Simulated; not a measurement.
Reactions of C3H7BSSi (`S=CCB1C[SiH2]1`).

Calculated with an electronic-structure code (gas phase, PBE0-D4/def2-TZVP geometries, no zero-point term in ΔE). CBS: MP2 limit from def2 TZ/QZ plus the TZ coupled-cluster correction, frozen cores. This one scheme is used for every species. DFT in def2-TZVPP. Elements past krypton have def2 core potentials. For Br, I, Se outer-core shells are correlated without core-valence functions, which leaves a few kJ/mol of doubt a bond. Scalar relativity is left out up to krypton. One conformer a species, not always the lowest.

```json
{"reaction": "`S=CCB1C[SiH2]1` + NH₃ → `NB1C[SiH2]1` + `CC=S`", "ωB97X-V (eV)": "-1.28", "ωB97M-V (eV)": "-1.25", "PBE0-D4 (eV)": "-1.23", "B2PLYP (eV)": "-1.28", "CCSD(T)/CBS(def2) (eV)": "-1.19"}
{"reaction": "`S=CCB1C[SiH2]1` + `CCl` → `ClB1C[SiH2]1` + `CCC=S`", "ωB97X-V (eV)": "-1.04", "ωB97M-V (eV)": "-1.03", "PBE0-D4 (eV)": "-1.02", "B2PLYP (eV)": "-1.06", "CCSD(T)/CBS(def2) (eV)": "-1.04"}
{"reaction": "`S=CCB1C[SiH2]1` + H₂ → `CB1C[SiH2]1` + `C=S`", "ωB97X-V (eV)": "-0.35", "ωB97M-V (eV)": "-0.36", "PBE0-D4 (eV)": "-0.31", "B2PLYP (eV)": "-0.40", "CCSD(T)/CBS(def2) (eV)": "-0.35"}
{"reaction": "`S=CCB1C[SiH2]1` + `CBr` → `BrB1C[SiH2]1` + `CCC=S`", "ωB97X-V (eV)": "-0.87", "ωB97M-V (eV)": "-0.86", "PBE0-D4 (eV)": "-0.87", "B2PLYP (eV)": "-0.89", "CCSD(T)/CBS(def2) (eV)": "-0.91"}
{"reaction": "`S=CCB1C[SiH2]1` + `CN[SiH3]` → `[SiH3]B1C[SiH2]1` + `CNCC=S`", "ωB97X-V (eV)": "1.17", "ωB97M-V (eV)": "1.20", "PBE0-D4 (eV)": "1.12", "B2PLYP (eV)": "1.20", "CCSD(T)/CBS(def2) (eV)": "1.16"}
{"reaction": "`S=CCB1C[SiH2]1` + `CCN` → `CCNC=S` + `CB1C[SiH2]1`", "ωB97X-V (eV)": "-0.70", "ωB97M-V (eV)": "-0.68", "PBE0-D4 (eV)": "-0.76", "B2PLYP (eV)": "-0.72", "CCSD(T)/CBS(def2) (eV)": "-0.60"}
{"reaction": "`S=CCB1C[SiH2]1` + HI → `IB1C[SiH2]1` + `CC=S`", "ωB97X-V (eV)": "-0.60", "ωB97M-V (eV)": "-0.59", "PBE0-D4 (eV)": "-0.63", "B2PLYP (eV)": "-0.67", "CCSD(T)/CBS(def2) (eV)": "-0.68"}
{"reaction": "`S=CCB1C[SiH2]1` + `C[SeH]` → `B1C[SiH2]1` + `C[Se]CC=S`", "ωB97X-V (eV)": "0.44", "ωB97M-V (eV)": "0.41", "PBE0-D4 (eV)": "0.40", "B2PLYP (eV)": "0.37", "CCSD(T)/CBS(def2) (eV)": "0.34"}
{"reaction": "`S=CCB1C[SiH2]1` + CH₃NH₂ → `CNCC=S` + `B1C[SiH2]1`", "ωB97X-V (eV)": "0.73", "ωB97M-V (eV)": "0.73", "PBE0-D4 (eV)": "0.79", "B2PLYP (eV)": "0.74", "CCSD(T)/CBS(def2) (eV)": "0.74"}
{"reaction": "`S=CCB1C[SiH2]1` + HCl → `ClB1C[SiH2]1` + `CC=S`", "ωB97X-V (eV)": "-0.80", "ωB97M-V (eV)": "-0.79", "PBE0-D4 (eV)": "-0.78", "B2PLYP (eV)": "-0.84", "CCSD(T)/CBS(def2) (eV)": "-0.77"}
```

Largest T1 diagnostic: 0.016, for `C=S`.

Wall-clock times of runs on species here (2 to 13 atoms): PBE0-D4/def2-TZVPP single point (24 runs), 0.05 to 6 s each; wB97X-V/def2-TZVPP single point (24 runs), 0.15 to 14 s each; B97M-V/def2-TZVPP single point (20 runs), 0.15 to 15 s each; PBE0-D4/def2-TZVP relaxation (24 runs), 0.15 to 58 s each; CCSD(T)/def2-TZVPP single point (24 runs), 0.1 s to 7.7 min each; PBE0-D4/def2-TZVP vibrational analysis (20 runs), 0.15 s to 2.9 min each. They ran on 2 to 4 threads of various AMD EPYC, Arm Neoverse and Intel Xeon processors (where recorded). Some hosts were shared, so the times are rough. The program was a development build.
